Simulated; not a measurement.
Reactions of C₂H₆GeO₂, SMILES `CC(=O)[O][GeH3]`.

Program: an electronic-structure code. Geometries: PBE0-D4/def2-TZVP. ΔE: electronic, gas phase. CCSD(T)/CBS adds triple-zeta CCSD(T) − MP2 to the extrapolated MP2 energy (def2 sets, frozen cores). This one scheme is used for every species. DFT in def2-TZVPP. B3LYP here is the variant with VWN-RPA as its local correlation; programs differ in this. Open shells (•) are unrestricted, without spin–orbit coupling. def2 core potentials past Kr. For Ge, In outer-core shells are correlated without core-valence functions, which leaves a few kJ/mol of doubt a bond. Scalar relativity is left out up to krypton. Each species was taken in one conformer, which may not be the lowest.

| reaction | CCSD(T)/CBS(def2) (eV) |
| --- | --- |
| `CC(=O)[O][GeH3]` → `O=C(O)[CH2][GeH3]` | 0.45 |
| `CC(=O)[O][GeH3]` + `C[SiH2]O` → `C[SiH2][O][GeH3]` + `CC(=O)O` | -0.04 |
| `CC(=O)[O][GeH3]` + `BO` → `BOC(C)=O` + `[OH][GeH3]` | ? |
| `CC(=O)[O][GeH3]` + `C[N](C)[In]([OH])[O][SiH3]` → `C[O][In]([O][SiH3])[N](C)C` + `O=C[O][GeH3]` | 0.96 |
| `CC(=O)[O][GeH3]` + `BCC=N` → `B[CH]([GeH3])C=N` + `CC(=O)O` | ? |
| `CC(=O)[O][GeH3]` → `CC(=O)O` + `[GeH2]` | 2.10 |
| `CC(=O)[O][GeH3]` + `O[SiH]([SiH3])S` → `O[SiH](S)[GeH3]` + `CC(=O)O[SiH3]` | ? |
| `CC(=O)[O][GeH3]` → `C[C]=O`• + `[O][GeH3]`• | 5.08 |
| `CC(=O)[O][GeH3]` → `[GeH3][O]C1CO1` | 2.14 |
| `CC(=O)[O][GeH3]` + `CC([SiH3])=S` → `[SiH3][C](=S)[GeH3]` + `COC(C)=O` | 1.10 |

(1) Fill in the missing values. (An estimate is asked.)

Largest T1 diagnostic: 0.019, for `C[C]=O`•.

Answers

(1) Computed: `CC(=O)[O][GeH3]` + `BO` → `BOC(C)=O` + `[OH][GeH3]`: +0.51 eV; `CC(=O)[O][GeH3]` + `BCC=N` → `B[CH]([GeH3])C=N` + `CC(=O)O`: +0.19 eV; `CC(=O)[O][GeH3]` + `O[SiH]([SiH3])S` → `O[SiH](S)[GeH3]` + `CC(=O)O[SiH3]`: -0.64 eV.

Wall times of runs on species here (3 to 20 atoms): PBE0-D4/def2-TZVPP single point (23 runs), 0.4 to 7 s each on 2 to 4 threads, plus one NVIDIA H100 GPU for 3 of the runs; PBE0-D4/def2-TZVP vibrational analysis (16 runs), 3 s to 3.8 min each on 2 to 4 threads. They ran on various AMD EPYC, Arm Neoverse and Intel Xeon processors (where recorded). Some hosts and some GPUs were shared, so the times are rough. The program was a development build.
